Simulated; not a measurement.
Excited configurations of Db VII: one electron is placed in a higher orbital outside [Rn] 5f12. The ground configuration is [Rn] 5f13. Method: scalar-relativistic Kohn-Sham, BLYP, spin-polarised, spherical densities, finite nucleus; open shells are filled with parallel spins first (spin-orbit coupling, left out, can overturn this in heavy ions); Fermi nuclear charge, rms radius 5.96 fm (estimated from 0.836 A^(1/3) + 0.57 fm); computed with a radial shooting solver on a logarithmic mesh with Libxc functionals. Excitation = E - E(ground); binding = E(ion) - E, where the ion is the core of charge +7; n* = 7/sqrt(2 binding) in atomic units. These energies are relativistic, and a one-electron ion of charge +7 with no core already has n* below n in this formula (scalar-relativistic equation, point nucleus: 6d 6.000, 6f 6.000, 7s 6.999, 7p 6.999, 7d 7.000, 7f 7.000). The quantum defect is therefore taken as that value minus n*, so that it holds no relativistic shift of the bare ion.

outer orbital  excitation (eV)  binding (eV)     n*  quantum defect  eigenvalue (eV)  <r> (bohr)
6d                      34.117        73.152  3.019           2.981          -66.828       1.726
6f                      65.496        41.773  3.995           2.005          -37.726       2.640
7p                      53.866        53.402  3.533           3.466          -49.561       2.670
7d                      67.959        39.309  4.118           2.881          -36.522       3.364
7f                      80.391        26.878  4.980           2.019          -24.871       4.609

Estimate the row for 7s.

Answer. excitation (eV) 39.525; binding (eV) 67.743; n* 3.137; quantum defect 3.862; eigenvalue (eV) -62.964; <r> (bohr) 2.227. The Delta-SCF ionisation energy is 107.27 eV (NIST Atomic Spectra Database: 99 eV, theoretical). Self-interaction in the functional shifts the binding energies and quantum defects, so they are the method's values and not measured ones. Open shells are spherical and high-spin; term and fine-structure splittings are not resolved. Spin-orbit splitting is averaged out at the scalar-relativistic level.

Time and hardware: 8 timed runs behind this took 0.33 to 0.45 s of wall time each (median 0.37 s), on one thread (processor not recorded).
